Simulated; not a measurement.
Vertical singlet–triplet gap (eV) of eight boron compounds: PBE beside CAM-B3LYP, computed with an electronic-structure code for isolated molecules in the bases named; differences from unrounded values. The eight are the first of their class met in an unordered collection, after screening for sound electronic states; none was chosen by its value. Functionals give these values as differences of separate SCF runs (ΔSCF), EOM-CCSD as a root; each molecule has one DFT geometry for both levels.

```tsv
molecule	basis	CAM-B3LYP	PBE	difference
B(CCH)(Cl)(Me) (C3H4BCl), SMILES B(Cl)(C#C)C	def2-SVPD	4.35	4.19	-0.16
B(Cl)(F)(NHMe) (CH4BClFN), SMILES ClB(F)NC	def2-SVPD	6.69	6.17	-0.52
B(vinyl)(OH)(NH2) (C2H6BNO), SMILES NB(O)C=C	def2-SVPD	3.97	4.01	0.04
B(F)(Cl)2(NH3) (BCl2FH3N), SMILES FB(Cl)Cl.N (of its parts, which are bonded in the computed structure), neutral, multiplicity 1	def2-SVPD	7.38	6.57	-0.81
B(H)(Et)(NH2) (C2H8BN), SMILES CCBN	def2-SVPD	6.65	6.03	-0.62
B(OH)2(OMe) (CH₅BO₃), SMILES COB(O)O	def2-SVPD	7.40	6.54	-0.86
B(Cl)3(OH2) (BCl3H2O), SMILES ClB(Cl)Cl.O (of its parts, which are bonded in the computed structure), neutral, multiplicity 1	def2-SVPD	7.16	6.21	-0.95
BFBr₂, SMILES FB(Br)Br	def2-SVPD	5.70	5.16	-0.54
```

PBE lies below CAM-B3LYP in 7 and above it in 1 of the eight; the mean signed difference is -0.55 and the largest -0.95 eV.
